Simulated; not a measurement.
input.yaml

```yaml
crystal:
  periodic: [false, false, false]
  atoms:
    - { symbol: Si, position_ang: [-0.949117, 0.370858, 0.803527] }
    - { symbol: Si, position_ang: [0.158731, -1.69649, 0.701752] }
    - { symbol: H, position_ang: [-2.083706, 0.317734, -0.181175] }
    - { symbol: H, position_ang: [-1.57156, 0.524826, 2.148556] }
    - { symbol: "N", position_ang: [0.208074, 1.644041, 0.596177] }
    - { symbol: H, position_ang: [1.223202, -0.185769, -1.876326] }
    - { symbol: O, position_ang: [0.981456, 0.715353, -2.146682] }
    - { symbol: H, position_ang: [1.144454, -1.869084, 1.804222] }
    - { symbol: H, position_ang: [-0.800216, -2.838228, 0.746749] }
    - { symbol: H, position_ang: [0.915735, -1.831454, -0.584517] }
    - { symbol: H, position_ang: [0.673355, 1.66533, -0.309844] }
    - { symbol: H, position_ang: [-0.038162, 2.576054, 0.909972] }
    - { symbol: H, position_ang: [0.137756, 0.606827, -2.612308] }
magnetization:
  spin_polarized: true
basis:
  gaussian: { orbitals: "6-31G*" }
hamiltonian:
  xc: b3lyp
  dispersion: d4
neb:
  order_check: false
  images: 5
  f_tol: 0.2
  max_iterations: 60
  final_atoms:
    - { symbol: Si, position_ang: [-1.18156582, 1.27932053, -0.24451604] }
    - { symbol: Si, position_ang: [0.94667882, -2.14686359, 0.29933774] }
    - { symbol: H, position_ang: [-2.23858358, 2.31175933, -0.31146556] }
    - { symbol: H, position_ang: [-1.6325274, 0.03632054, 0.44223301] }
    - { symbol: "N", position_ang: [0.10570453, 1.86251187, 0.74178094] }
    - { symbol: H, position_ang: [0.80954847, -1.3948281, -0.97674668] }
    - { symbol: O, position_ang: [-0.85478721, 0.97552592, -1.85321673] }
    - { symbol: H, position_ang: [1.17942485, -1.17940033, 1.4026266] }
    - { symbol: H, position_ang: [-0.29502697, -2.91612274, 0.55401993] }
    - { symbol: H, position_ang: [2.109985, -3.06357904, 0.19340312] }
    - { symbol: H, position_ang: [0.54612701, 2.75674201, 0.56463389] }
    - { symbol: H, position_ang: [0.73562984, 1.22350584, 1.21001718] }
    - { symbol: H, position_ang: [-0.23060553, 0.25510575, -2.02200441] }
  initial_path:
    images:
      - { positions_ang: [[-0.949117, 0.370858, 0.803527], [0.158731, -1.69649, 0.701752], [-2.083706, 0.317734, -0.181175], [-1.57156, 0.524826, 2.148556], [0.208074, 1.644041, 0.596177], [1.223202, -0.185769, -1.876326], [0.981456, 0.715353, -2.146682], [1.144454, -1.869084, 1.804222], [-0.800216, -2.838228, 0.746749], [0.915735, -1.831454, -0.584517], [0.673355, 1.66533, -0.309844], [-0.038162, 2.576054, 0.909972], [0.137756, 0.606827, -2.612308]] }
      - { positions_ang: [[-0.89849977, 0.41567671, 0.59796337], [0.26386301, -1.71403645, 0.60594277], [-2.08566711, 0.45365157, -0.27512802], [-1.45483692, 0.43234935, 1.95967995], [0.24030484, 1.69721949, 0.54598556], [1.00244336, -0.329169, -1.60827741], [0.62950675, 0.56737417, -2.00999254], [1.06286247, -1.7830058, 1.80605442], [-0.75035893, -2.78898172, 0.64172717], [1.13755162, -2.06485046, -0.44757672], [0.64308609, 1.90853775, -0.31255806], [0.04763314, 2.49659455, 1.03745473], [0.16211346, 0.70863783, -2.54117221]] }
      - { positions_ang: [[-0.84788255, 0.46049542, 0.39239974], [0.36899503, -1.7315829, 0.51013353], [-2.08762823, 0.58956914, -0.36908104], [-1.33811383, 0.3398727, 1.7708039], [0.27253567, 1.75039799, 0.49579412], [0.78168471, -0.47256899, -1.34022882], [0.27755749, 0.41939533, -1.87330308], [0.98127095, -1.6969276, 1.80788684], [-0.70050187, -2.73973544, 0.53670534], [1.35936824, -2.29824691, -0.31063644], [0.61281718, 2.15174551, -0.31527212], [0.13342828, 2.4171351, 1.16493745], [0.18647092, 0.81044866, -2.47003642]] }
      - { positions_ang: [[-0.79726532, 0.50531413, 0.18683611], [0.47412704, -1.74912935, 0.4143243], [-2.08958934, 0.72548671, -0.46303407], [-1.22139075, 0.24739605, 1.58192786], [0.30476651, 1.80357648, 0.44560267], [0.56092607, -0.61596899, -1.07218023], [-0.07439176, 0.2714165, -1.73661363], [0.89967942, -1.6108494, 1.80971926], [-0.6506448, -2.69048916, 0.43168351], [1.58118486, -2.53164337, -0.17369616], [0.58254827, 2.39495326, -0.31798617], [0.21922342, 2.33767566, 1.29242018], [0.21082838, 0.9122595, -2.39890063]] }
      - { positions_ang: [[-0.92536549, 0.76331627, 0.04305206], [0.6316443, -1.88170743, 0.37599545], [-2.13925409, 1.25424425, -0.41251123], [-1.3584363, 0.17703755, 1.20202957], [0.23841252, 1.82322161, 0.54432876], [0.6438002, -0.87558869, -1.04036905], [-0.33452358, 0.50611964, -1.77548133], [0.9929279, -1.46703305, 1.67402171], [-0.53210553, -2.76570035, 0.47246232], [1.75745157, -2.70895526, -0.05132973], [0.57040785, 2.51554951, -0.02377949], [0.39135889, 1.96628572, 1.26495251], [0.06368374, 0.69320825, -2.27326855]] }
      - { positions_ang: [[-1.05346566, 1.0213184, -0.10073199], [0.78916156, -2.01428551, 0.33766659], [-2.18891883, 1.78300179, -0.36198839], [-1.49548185, 0.10667905, 0.82213129], [0.17205853, 1.84286674, 0.64305485], [0.72667433, -1.1352084, -1.00855786], [-0.5946554, 0.74082278, -1.81434903], [1.08617637, -1.32321669, 1.53832416], [-0.41356625, -2.84091155, 0.51324112], [1.93371829, -2.88626715, 0.0710367], [0.55826743, 2.63614576, 0.2704272], [0.56349437, 1.59489578, 1.23748485], [-0.08346089, 0.474157, -2.14763648]] }
      - { positions_ang: [[-1.18156582, 1.27932053, -0.24451604], [0.94667882, -2.14686359, 0.29933774], [-2.23858358, 2.31175933, -0.31146556], [-1.6325274, 0.03632054, 0.44223301], [0.10570453, 1.86251187, 0.74178094], [0.80954847, -1.3948281, -0.97674668], [-0.85478721, 0.97552592, -1.85321673], [1.17942485, -1.17940033, 1.4026266], [-0.29502697, -2.91612274, 0.55401993], [2.109985, -3.06357904, 0.19340312], [0.54612701, 2.75674201, 0.56463389], [0.73562984, 1.22350584, 1.21001718], [-0.23060553, 0.25510575, -2.02200441]] }
```

Command:

```bash
$ dft run input.yaml --threads 2 --pin off --max-ram 3072MiB --backend cpu --events-out ev --progress --plain --runs-dir out
```

Hardware: 2 threads of Arm Neoverse N1 (shared host).

Q: Roughly how long does this run take, and how much memory?

A: 14 min, with a peak of 0.26 GiB, for 27 band iterations.
